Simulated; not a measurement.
Question: Lr4+, configuration [Xe] 4f14 5d10 5f13 6s1 6p6 6f1 (not the ground configuration). All-electron calculation, scalar-relativistic Kohn-Sham, PBE, spin-polarised, spherical densities, point nucleus; open shells are filled with parallel spins first (spin-orbit coupling, left out, can overturn this in heavy ions). Program: a radial shooting solver on a logarithmic mesh with Libxc functionals. Some entries of the table are withheld. Estimate them.

orbital  occ.  eigenvalue (hartree)  <r^2> (bohr^2)  r(max) (bohr)
1s up       1             -5674.334       0.0001855       0.006451
1s down     1             -5674.330       0.0001855       0.006451
2s up       1             -1111.858        0.002731        0.04001
2s down     1             -1111.855        0.002731        0.04001
2p up       3             -877.6439        0.002641        0.03566
2p down     3             -877.6414        0.002641        0.03566
3s up       1             -291.8805         0.01760         0.1145
3s down     1             -291.8717         0.01760         0.1145
3p up       3             -228.5808         0.02000         0.1206
3p down     3             -228.5714         0.02000         0.1206
3d up       5             -183.8137         0.01686        0.09922
3d down     5             -183.8058         0.01686        0.09921
4s up       1             -80.52054         0.07942         0.2538
4s down     1             -80.51299         0.07942         0.2538
4p up       3             -59.99087         0.09657         0.2777
4p down     3             -59.98371         0.09656         0.2777
4d up       5             -42.92665          0.1042         0.2801
4d down     5             -42.91861          0.1042         0.2801
4f up       7             -26.00840         0.09722         0.2385
4f down     7             -25.99810         0.09720         0.2385
5s up       1             -20.38865          0.3190         0.5133
5s down     1             -20.36381          0.3188         0.5132
5p up       3             -13.75680          0.4176         0.5788
5p down     3             -13.72648          0.4170         0.5787
5d up       5              -7.82129          0.5559         0.6427
5d down     5              -7.78377          0.5546         0.6422
6s up       1              -4.51975           1.455          1.059
6s down     0              -4.46621           1.460          1.059
6p up       3              -2.88595           2.223          1.279
6p down     3              -2.84123           2.237          1.282
5f up       7              -2.38563             (1)         0.7566
5f down     6              -2.33931             (2)         0.7549
6f up       1              -0.69840           14.00          3.189

Answer: 
(1) 5f up <r^2> (bohr^2): 1.034
(2) 5f down <r^2> (bohr^2): 1.034

Timing: the run behind this needed 0.43 s (wall time) on one thread (processor not recorded).
